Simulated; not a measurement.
`[GeH3][SeH]` + `N=[C](N)[InH2]` → `[SeH][InH2]` + `N=[C](N)[GeH3]`  (redistribution)

Program: an electronic-structure code. Geometries: PBE0-D4/def2-TZVP. ΔE: electronic, gas phase. CCSD(T)/CBS adds triple-zeta CCSD(T) − MP2 to the extrapolated MP2 energy (def2 sets, frozen cores). def2 core potentials past Kr. For Ge, In, Se outer-core shells are correlated without core-valence functions, which leaves a few kJ/mol of doubt a bond. Scalar relativity is left out up to krypton. One conformer a species, not always the lowest.

```csv
species,CCSD(T)/def2-TZVPP energy (Eh)
`[GeH3][SeH]`,-4478.14119
`N=[C](N)[InH2]`,-339.82174
`[SeH][InH2]`,-2591.42009
`N=[C](N)[GeH3]`,-2226.56565
```

(1) Work out ΔE.

Largest T1 diagnostic among the species: 0.015.

## Answers

(1) ΔE = (-2591.42009) + (-2226.56565) − (-4478.14119) − (-339.82174) = -0.02281 Eh = -59.9 kJ/mol. CCSD(T)/CBS gives -61.7 kJ/mol.

In def2-TZVPP, CCSD(T) changes the Hartree–Fock value by +6.3 kJ/mol (the triples alone add +1.0 kJ/mol) and MP2 changes it by +5.5 kJ/mol.

Wall-clock times of runs on species here: PBE0-D4/def2-TZVP vibrational analysis (3 runs), 59 s to 3 min each. They ran on 2 to 4 threads of Arm Neoverse N1 or Arm Neoverse V1 (where recorded). Some shared hosts; development build.
